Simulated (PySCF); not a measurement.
Isomers of C4H10OS2Si.

All values: PBE0/pcSseg-1 (PySCF) at GFN2-xTB geometries, gas phase, one conformer each.

**Question.** Rank by dipole moment, lowest first.
A. `[CH3:1][O:2][CH2:3][SiH:4]1[S:5][CH2:6][CH2:7][S:8]1` with C1–O2–C3–Si4 -179°, O2–C3–Si4–S5 -136°, C3–Si4–S5–C6 -120°, Si4–S5–C6–C7 -32°, S5–C6–C7–S8 59°, C6–C7–S8–Si4 -50°
B. `[CH3:1][C:2](=[O:3])[CH2:4][S:5][S:6][CH2:7][SiH3:8]` with C1–C2–C4–S5 88°, C2–C4–S5–S6 -80°, C4–S5–S6–C7 -87°, S5–S6–C7–Si8 -166°
C. `[CH3:1]/[C:2](=[CH:3]/[S@:4]([CH3:5])=[O:6])[S:7][SiH3:8]` with C2–C3–S4–C5 68°, C1–C2–S7–Si8 -132°
D. `[CH3:1][O:2][Si@H:3]([SH:4])[CH2:5][C:6]([CH3:7])=[S:8]` with C1–O2–Si3–S4 -51°, O2–Si3–S4–H -177°, O2–Si3–C5–C6 165°, Si3–C5–C6–C7 -102°

**Answer.** A (1.28 D), D (2.52 D), B (4.49 D), C (4.67 D).

**Question.** Rank by the lowest Hirshfeld charge on any atom, highest value first.
A. `[CH3:1][O:2][Si@H:3]([SH:4])[CH2:5][C:6]([CH3:7])=[S:8]` with C1–O2–Si3–S4 -51°, O2–Si3–S4–H -177°, O2–Si3–C5–C6 165°, Si3–C5–C6–C7 -102°
B. `[CH3:1][C:2](=[O:3])[CH2:4][S:5][S:6][CH2:7][SiH3:8]` with C1–C2–C4–S5 88°, C2–C4–S5–S6 -80°, C4–S5–S6–C7 -87°, S5–S6–C7–Si8 -166°
C. `[CH3:1]/[C:2](=[CH:3]/[S@:4]([CH3:5])=[O:6])[S:7][SiH3:8]` with C2–C3–S4–C5 68°, C1–C2–S7–Si8 -132°
D. `[CH3:1][O:2][CH2:3][SiH:4]1[S:5][CH2:6][CH2:7][S:8]1` with C1–O2–C3–Si4 -179°, O2–C3–Si4–S5 -136°, C3–Si4–S5–C6 -120°, Si4–S5–C6–C7 -32°, S5–C6–C7–S8 59°, C6–C7–S8–Si4 -50°

**Answer.** D (-0.143 e), A (-0.221 e), B (-0.238 e), C (-0.265 e).

**Question.** Rank by LUMO energy, highest first.
A. `[CH3:1][C:2](=[O:3])[CH2:4][S:5][S:6][CH2:7][SiH3:8]` with C1–C2–C4–S5 88°, C2–C4–S5–S6 -80°, C4–S5–S6–C7 -87°, S5–S6–C7–Si8 -166°
B. `[CH3:1]/[C:2](=[CH:3]/[S@:4]([CH3:5])=[O:6])[S:7][SiH3:8]` with C2–C3–S4–C5 68°, C1–C2–S7–Si8 -132°
C. `[CH3:1][O:2][CH2:3][SiH:4]1[S:5][CH2:6][CH2:7][S:8]1` with C1–O2–C3–Si4 -179°, O2–C3–Si4–S5 -136°, C3–Si4–S5–C6 -120°, Si4–S5–C6–C7 -32°, S5–C6–C7–S8 59°, C6–C7–S8–Si4 -50°
D. `[CH3:1][O:2][Si@H:3]([SH:4])[CH2:5][C:6]([CH3:7])=[S:8]` with C1–O2–Si3–S4 -51°, O2–Si3–S4–H -177°, O2–Si3–C5–C6 165°, Si3–C5–C6–C7 -102°

**Answer.** C (-0.28 eV), A (-0.83 eV), B (-1.29 eV), D (-1.92 eV).

All values together:

```tsv
SMILES	μ (D)	HOMO (eV)	LUMO (eV)	lowest IAO charge (e)	highest IAO charge (e)	lowest Hirshfeld charge (e)	highest Hirshfeld charge (e)
COC[SiH]1SCCS1	1.28	-6.92	-0.28	-0.388 (O)	+0.774 (Si)	-0.143 (O)	+0.313 (Si)
C/C(=C/[S@](C)=O)S[SiH3]	4.67	-6.62	-1.29	-0.851 (O)	+1.090 (S)	-0.265 (O)	+0.368 (S)
CO[Si@H](S)CC(C)=S	2.52	-6.32	-1.92	-0.634 (O)	+1.096 (Si)	-0.221 (O)	+0.400 (Si)
CC(=O)CSSC[SiH3]	4.49	-6.96	-0.83	-0.631 (C)	+0.612 (Si)	-0.238 (O)	+0.319 (Si)
```

Conformers: `[CH3:1][O:2][CH2:3][SiH:4]1[S:5][CH2:6][CH2:7][S:8]1` with C1–O2–C3–Si4 -179°, O2–C3–Si4–S5 -136°, C3–Si4–S5–C6 -120°, Si4–S5–C6–C7 -32°, S5–C6–C7–S8 59°, C6–C7–S8–Si4 -50°; `[CH3:1]/[C:2](=[CH:3]/[S@:4]([CH3:5])=[O:6])[S:7][SiH3:8]` with C2–C3–S4–C5 68°, C1–C2–S7–Si8 -132°; `[CH3:1][O:2][Si@H:3]([SH:4])[CH2:5][C:6]([CH3:7])=[S:8]` with C1–O2–Si3–S4 -51°, O2–Si3–S4–H -177°, O2–Si3–C5–C6 165°, Si3–C5–C6–C7 -102°; `[CH3:1][C:2](=[O:3])[CH2:4][S:5][S:6][CH2:7][SiH3:8]` with C1–C2–C4–S5 88°, C2–C4–S5–S6 -80°, C4–S5–S6–C7 -87°, S5–S6–C7–Si8 -166°.

Cost: 4 timed runs behind this (PBE0/pcSseg-1 NMR shielding; inputs of 18 atoms) took 39 to 75 s of wall time each, on one thread of various Arm Neoverse and Intel Xeon processors. The hosts were shared, so the times are rough.
